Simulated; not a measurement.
Input (RI-MP2/cc-pV(T+d)Z):
A basis named .json is the Basis Set Exchange file of that set.

Input:
```yaml
crystal:
  periodic: [false, false, false]
  atoms:
    - {symbol: C, position_ang: [-3.71774891, -0.62209610, -0.17354562]}
    - {symbol: C, position_ang: [-2.37801191, -0.90676833, 0.49725171]}
    - {symbol: C, position_ang: [-1.20719236, -0.21559722, -0.20477431]}
    - {symbol: C, position_ang: [0.10526214, -0.44266298, 0.44862968]}
    - {symbol: C, position_ang: [1.36921215, -0.24748722, -0.24394527]}
    - {symbol: C, position_ang: [2.58182126, -0.87351080, 0.40831549]}
    - {symbol: Cl, position_ang: [1.69174386, 1.63883660, -0.34467745]}
    - {symbol: H, position_ang: [-3.71952674, -0.96621162, -1.21057427]}
    - {symbol: H, position_ang: [-3.93348058, 0.44887973, -0.18097340]}
    - {symbol: H, position_ang: [-4.53639659, -1.12405146, 0.34463659]}
    - {symbol: H, position_ang: [-2.19677469, -1.98517636, 0.52094051]}
    - {symbol: H, position_ang: [-2.41084426, -0.57801995, 1.54049493]}
    - {symbol: H, position_ang: [-1.40407887, 0.86783428, -0.24095212]}
    - {symbol: H, position_ang: [-1.15922729, -0.53056545, -1.25384086]}
    - {symbol: H, position_ang: [0.13707423, -0.53490863, 1.52983099]}
    - {symbol: H, position_ang: [1.29900913, -0.49610584, -1.30075721]}
    - {symbol: H, position_ang: [3.49281062, -0.61466900, -0.12855923]}
    - {symbol: H, position_ang: [2.68018756, -0.53758790, 1.44079130]}
    - {symbol: H, position_ang: [2.47154733, -1.96090391, 0.40688924]}
basis:
  gaussian:
    orbitals: cc-pV_T+d_Z.json
    fitting: {mean_field: def2-universal-jkfit, correlation: cc-pVTZ-RIFIT.json}
magnetization: {spin_polarized: true, initial_magnetization: 1}
correlation: {method: mp2, electrons: outside_noble_gas}
```

Output:

```
Functional definition: HF
integrals: 0.85 GiB planned
794 factors; integrals over basis functions are off by at most 1.4e0 eV
1.04 GiB of device memory are held for the factors and their scratch space
mean field: 1.99 GiB planned
mean field evaluation 1: about -18873.3520 eV, gradient 2.8e1 eV
mean field evaluation 2: about -18877.5999 eV, gradient 9.7e0 eV
mean field evaluation 4: about -18878.2887 eV, gradient 9.6e-1 eV
mean field evaluation 8: about -18878.3066 eV, gradient 1.9e-6 eV
mean field -18878.30659153 eV, -693.7649710628 hartree, gradient 1.9e-6 eV, S^2 0.772741; 0 other end points of the search recorded, 0 dependent functions left out
11 core orbitals not correlated
968 factors; their error is unknown
reference -18878.30659153 eV, -693.7649710628 hartree; 22, 21 occupied and 354, 355 virtual orbitals, 968 factors
second order -32.84991654 eV of doubles, -0.00000000 eV of singles
Total energy: -18911.15650807 eV, -694.9721832292 hartree
```

It need not be the lowest isomer of its formula.
